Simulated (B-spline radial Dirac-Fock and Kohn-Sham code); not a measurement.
**Th⁴⁷⁺: scattering cross sections and density moments**

System: Th⁴⁷⁺, 1s2 2s2 2p6 3s2 3p6 3d10 4s2 4p6 4d7.

Method: Dirac-Fock densities. Computed with a B-spline atomic structure program.

```
Sum of ⟨r⟩                          : 7.909 bohr
Sum of ⟨r²⟩                         : 2.237 bohr²
Sum of ⟨1/r⟩                        : 673.38 per bohr
Langevin diamagnetic susceptibility : -1.77 × 10⁻⁶ cm³/mol
Lamb shielding (α²/3)Σ⟨1/r⟩         : 11950 ppm
```

Coherent scattering is the Thomson cross section weighted by f₀², without anomalous dispersion; incoherent scattering is Klein-Nishina weighted by S. The Lamb formula is the non-relativistic shielding expression. Electron correlation is left out. A dash stands where the photon energy is too low for the impulse approximation behind that column.

| hν (keV) | coherent (b) | incoherent (b) | incoherent per electron (b) |
| --- | --- | --- | --- |
| 1 | 1227 | – | – |
| 2 | 1218 | – | – |
| 10 | 982.0 | – | – |
| 17.4793 | 697.3 | 5.108 | 0.119 |
| 20 | 619.2 | 5.959 | 0.139 |
| 50 | 215.9 | 12.14 | 0.282 |
| 500 | 4.462 | 11.77 | 0.274 |
| 1000 | 1.187 | 8.877 | 0.206 |

Incoherent scattering overtakes coherent scattering between 50 and 500 keV.
